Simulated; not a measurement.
Species: the thorium ion Th3+. Configuration: [Rn] 5f1. Calculated with a radial shooting solver on a logarithmic mesh with Libxc functionals: Dirac Kohn-Sham, LDA (Slater exchange, VWN5 correlation), spin-unpolarised, spherical densities, finite nucleus; open shells fill j = l - 1/2 first; Fermi nuclear charge, rms radius 5.7848 fm.

Normalised radial functions P(r) = r R(r) (large component), r in bohr:

r            5p3/2    6p3/2    5f7/2
0.0008626   0.0021   0.0008   0.0000
0.00116     0.0036   0.0014   0.0000
0.001559    0.0061   0.0025   0.0000
0.002096    0.0104   0.0042   0.0000
0.002819    0.0177   0.0072   0.0000
0.00379     0.0295   0.0120   0.0000
0.005095    0.0486   0.0197   0.0000
0.00685     0.0783   0.0317   0.0000
0.00921     0.1224   0.0496   0.0001
0.01238     0.1836   0.0744   0.0002
0.01665     0.2599   0.1053   0.0005
0.02238     0.3377   0.1368   0.0015
0.02985     0.3841   0.1554   0.0039
0.04014     0.3486   0.1407   0.0103
0.05396     0.1730   0.0691   0.0253
0.07255    -0.1425  -0.0591   0.0574
0.09754    -0.4590  -0.1864   0.1173
0.1311     -0.4974  -0.1985   0.2105
0.1763     -0.0660  -0.0188   0.3188
0.237       0.5726   0.2373   0.3845
0.3187      0.7259   0.2756   0.3243
0.4285      0.0246  -0.0424   0.0905
0.5761     -0.9656  -0.4112  -0.2695
0.7745     -1.3357  -0.3523  -0.6163
1.033      -0.9563   0.1650  -0.8045
1.389      -0.3948   0.7116  -0.7985
1.867      -0.0916   0.8452  -0.6422
2.511      -0.0107   0.5829  -0.4220
3.375      -0.0005   0.2441  -0.2155
4.538      0.0000   0.0571  -0.0774
6.101      0.0000   0.0064  -0.0172

5p3/2: eigenvalue -195.84 eV, 3 radial nodes at r = 0.0642, 0.182, 0.432 bohr, <r> = 0.809 bohr, 90 % of the charge inside 1.15 bohr. 6p3/2: eigenvalue -40.961 eV, 4 radial nodes at r = 0.0640, 0.180, 0.416, 0.955 bohr, <r> = 1.93 bohr, 90 % of the charge inside 2.77 bohr. 5f7/2 (empty): eigenvalue -22.444 eV, 1 radial node at r = 0.465 bohr, <r> = 1.60 bohr, 90 % of the charge inside 2.59 bohr.

The run behind this took 0.16 s of wall time on one thread (processor not recorded).
